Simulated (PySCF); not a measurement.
## The 15-electron isoelectronic series, spin-free X2C

Calculated with PySCF 2.14 from differences of total energies of unrestricted determinants, without spin-orbit coupling. Each ion has its own even-tempered basis scaled to its charge (17s12p4d4f for the first); frozen: 1s2. Ionisation energies in eV.

| ion | configuration | UHF | LDA | PBE | PBE0 | r2SCAN | MP2 (outer shells) | CCSD (outer shells) | NIST (with spin-orbit, Breit and QED) |
| --- | --- | --- | --- | --- | --- | --- | --- | --- | --- |
| Rn⁷¹⁺ | [Ne] 3s2 3p3 (4S) | 8963.8 | 8962.5 | 8964.1 | 8964.4 | 8966.1 | 8964.6 | 8964.6 | 8710 ± 60 (t) |
| Fr⁷²⁺ | [Ne] 3s2 3p3 (4S) | 9216.7 | 9215.4 | 9217.0 | 9217.3 | 9219.0 | 9217.5 | 9217.4 | 8950 ± 70 (t) |
| Ra⁷³⁺ | [Ne] 3s2 3p3 (4S) | 9473.7 | 9472.3 | 9474.0 | 9474.3 | 9476.0 | 9474.5 | 9474.5 | 9200 ± 90 (t) |
| Ac⁷⁴⁺ | [Ne] 3s2 3p3 (4S) | 9734.7 | 9733.2 | 9735.0 | 9735.3 | 9737.1 | 9735.6 | 9735.6 | 9440 ± 90 (t) |
| Th⁷⁵⁺ | [Ne] 3s2 3p3 (4S) | 9999.9 | 9998.3 | 10000.1 | 10000.5 | 10002.3 | 10000.7 | 10000.7 | 9690 ± 100 (t) |
| U⁷⁷⁺ | [Ne] 3s2 3p3 (4S) | 10542.8 | 10541.0 | 10542.9 | 10543.3 | 10545.2 | 10543.7 | 10543.6 | 10200 ± 120 (t) |
| Np⁷⁸⁺ | [Ne] 3s2 3p3 (4S) | 10820.5 | 10818.7 | 10820.7 | 10821.0 | 10822.9 | 10821.3 | 10821.3 | 10470 ± 120 (t) |
| Pu⁷⁹⁺ | [Ne] 3s2 3p3 (4S) | 11102.5 | 11100.7 | 11102.7 | 11103.0 | 11105.0 | 11103.4 | 11103.4 | 10730 ± 140 (t) |
| Am⁸⁰⁺ | [Ne] 3s2 3p3 (4S) | 11388.8 | 11386.9 | 11388.9 | 11389.3 | 11391.3 | 11389.8 | 11389.7 | 11000 ± 150 (t) |

Interpolate the row of Pa⁷⁶⁺.

configuration [Ne] 3s2 3p3 (4S); UHF 10269.3; LDA 10267.7; PBE 10269.5; PBE0 10269.8; r2SCAN 10271.7; MP2 (outer shells) 10270.1; CCSD (outer shells) 10270.1; NIST (with spin-orbit, Breit and QED) 9950 ± 110 (t).

Each ion has its own basis, so a series isn't perfectly smooth.

NIST values marked (s) are semi-empirical, (t) theoretical. Open shells are high-spin determinants of the terms that Hund's rules give; for the heavier ions, far from LS coupling, these are not the ground levels.

Spin-orbit coupling of the open shells is absent from the calculated values and included in NIST's; it grows fast with Z.
